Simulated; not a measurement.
Question: No IV, 99 electrons, occupied as [Rn] 5f13. Method: scalar-relativistic Kohn-Sham, r2SCAN, spin-polarised, spherical densities, finite nucleus; open shells are filled with parallel spins first (spin-orbit coupling, left out, can overturn this in heavy ions); meta-GGA in the generalised Kohn-Sham scheme; Fermi nuclear charge, rms radius 5.9 fm (estimated from 0.836 A^(1/3) + 0.57 fm); computed with a radial shooting solver on a logarithmic mesh with Libxc functionals. Some entries of the table are withheld. Estimate them.

orbital  occ.  eigenvalue (hartree)  <1/r> (bohr^-1)  <r^2> (bohr^2)
1s down     1             -5517.069            149.8       0.0001927
1s up       1             -5517.069            149.8       0.0001927
2s up       1             -1077.304            35.42        0.002837
2s down     1             -1077.304            35.42        0.002837
2p up       3             -857.6847            27.63        0.002707
2p down     3             -857.6846            27.63        0.002707
3s up       1             -282.0471            12.90         0.01822
3s down     1             -282.0385            12.90         0.01822
3p up       3             -222.3149            10.76         0.02051
3p down     3             -222.3056            10.76         0.02050
3d up       5             -178.4797            9.830         0.01728
3d down     5             -178.4725            9.830         0.01728
4s up       1             -77.06849            5.650         0.08232
4s down     1             -77.06465            5.650         0.08233
4p up       3             -57.59816            4.822         0.09914
4p down     3             -57.59600            4.821         0.09915
4d up       5             -40.80694            4.341          0.1072
4d down     5             -40.80400            4.340          0.1072
4f up       7             -24.07465            3.995          0.1006
4f down     7             -24.06774            3.995          0.1006
5s up       1             -18.73519            2.611          0.3350
5s down     1             -18.71344            2.613          0.3347
5p up       3             -12.49875            2.209          0.4341
5p down     3             -12.46909            2.211          0.4337
5d up       5              -6.68149            1.864          0.5810
5d down     5              -6.64736            1.865          0.5809
6s up       1              -3.51989            1.115           1.598
6s down     1              -3.49588            1.112           1.606
6p up       3              -2.04554           0.8614           2.518
6p down     3              -2.03110           0.8580           2.534
5f up       7                   (1)              (2)           1.210
5f down     6                   (3)              (4)           1.224

Answer: 
(1) 5f up eigenvalue (hartree): -1.36821
(2) 5f up <1/r> (bohr^-1): 1.324
(3) 5f down eigenvalue (hartree): -1.33721
(4) 5f down <1/r> (bohr^-1): 1.320

Timing: the run behind this needed 0.34 s on one thread (processor not recorded).
